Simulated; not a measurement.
Species: C3H6O, charge 0, singlet. C3H6O (SMILES CCC=O).
B3LYP-D3(BJ)/def2-TZVP minimum from the program:
```xyz
10

C     -1.5238     0.0613     0.0765
C     -0.3288    -0.3284    -0.7795
C      1.0078    -0.0772    -0.1359
O      1.1675     0.3908     0.9614
H     -1.5255    -0.4909     1.0163
H     -1.4953     1.1225     0.3239
H     -2.4572    -0.1461    -0.4476
H     -0.3236     0.2053    -1.7384
H     -0.3534    -1.3908    -1.0534
H      1.8839    -0.3607    -0.7585
```
Charge 0, spin multiplicity 1.

Wanted: enthalpy of formation at 298 K (by atomisation, with harmonic B3LYP-D3(BJ) thermal terms and the atoms' measured values of the G2/97 table; no spin-orbit terms), in kcal/mol. UHF or UKS for unpaired electrons; spin-orbit terms are left out. CBS(X,Y): correlation extrapolated as X^-3, Hartree-Fock from the larger set. A bracket is a step between two methods taken in the basis named. The functionals are non-relativistic, so their misses hold any scalar relativity. Double hybrids freeze cores in their MP2 part. '+ core + X2C': CCSD(T) terms for core correlation (cc-pwCVTZ) and scalar relativity (cc-pVTZ-DK). Where a partner has so few electrons that a lower coupled-cluster level is exact, that level stands in.

Measured: -44.4 kcal/mol, -185.6 kJ/mol (CRC Handbook, as tabulated in the package chemicals); atomic spin-orbit terms, which the calculations lack, would raise the computed values.

Question: What does PBE/def2-TZVPD give here, and how do the other levels compare?

Answer: PBE gives -64.8 kcal/mol, 20.4 kcal/mol below it. Errors of the others: r2SCAN/def2-TZVPD -0.7; B3LYP/def2-TZVPD 5.4; PBE0/def2-TZVPD -1.6; B2PLYP/def2-TZVPD 10.9; CCSD(T)/CBS(cc-pVTZ,cc-pVQZ) + core + X2C -1.3; CCSD(T)/CBS(cc-pVTZ,cc-pVQZ) + [CCSDT(Q) - CCSD(T)]/cc-pVDZ + core + X2C -2.1 kcal/mol. Nearer than PBE: r2SCAN/def2-TZVPD, B3LYP/def2-TZVPD, PBE0/def2-TZVPD, B2PLYP/def2-TZVPD, CCSD(T)/CBS(cc-pVTZ,cc-pVQZ) + core + X2C, CCSD(T)/CBS(cc-pVTZ,cc-pVQZ) + [CCSDT(Q) - CCSD(T)]/cc-pVDZ + core + X2C.
